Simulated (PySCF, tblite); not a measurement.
Isomers of [C8H13P2]- (charge -1). All values are computed: GFN2-xTB (tblite) harmonic vibrations without scaling, gas phase. Against measured fundamentals such values can be off by several per cent, at times by over 20. One conformer each.

Electronic energies: PBE0/pcSseg-1 single points on the GFN2-xTB geometries (PySCF, gas phase).

| SMILES | electronic energy, lowest = 0 (kJ/mol) |
| --- | --- |
| CCc1[p-]cpc1C(C)C | 4.0 |
| Cc1pc(C(C)C)[p-]c1C | 0.0 |
| Cc1c[p-]c(C(C)(C)C)p1 | 3.9 |

**Question.** How do GFN2-xTB zero-point energies change the relative energies?

**Answer.** 
```tsv
SMILES	ZPE (kJ/mol)	of it from modes above 1550 cm⁻¹	electronic (kJ/mol)	with ZPE, lowest = 0 (kJ/mol)	lowest mode (cm⁻¹)	rings
Cc1pc(C(C)C)[p-]c1C	490.4	230.9	0.0	0.0	25	1
Cc1c[p-]c(C(C)(C)C)p1	489.4	232.3	3.9	2.9	12i	1
CCc1[p-]cpc1C(C)C	493.1	231.9	4.0	6.7	33	1
```

The zero-point energies span 3.7 kJ/mol, from `Cc1c[p-]c(C(C)(C)C)p1` to `CCc1[p-]cpc1C(C)C`. Slightly imaginary modes are left out of the zero-point energy: `Cc1c[p-]c(C(C)(C)C)p1` 11.5i cm⁻¹. The order is unchanged.

**Question.** And how do the electronic energies of GFN2-xTB itself compare?

**Answer.** `Cc1pc(C(C)C)[p-]c1C` 0.0; `Cc1c[p-]c(C(C)(C)C)p1` 0.3; `CCc1[p-]cpc1C(C)C` 4.7 kJ/mol, lowest = 0. Against the energies above, taken from the same isomer `Cc1pc(C(C)C)[p-]c1C`, the largest difference is 3.6 kJ/mol.

Wall-clock times with 23 atoms in the input, where recorded: PBE0/pcSseg-1 NMR shielding in PySCF (3 runs), 75 s to 3.6 min each. They ran on one thread of Arm Neoverse V1 or Intel Xeon Platinum 8488C (where recorded). Each time covers all that its run computed. Some hosts were shared, so the times are rough.
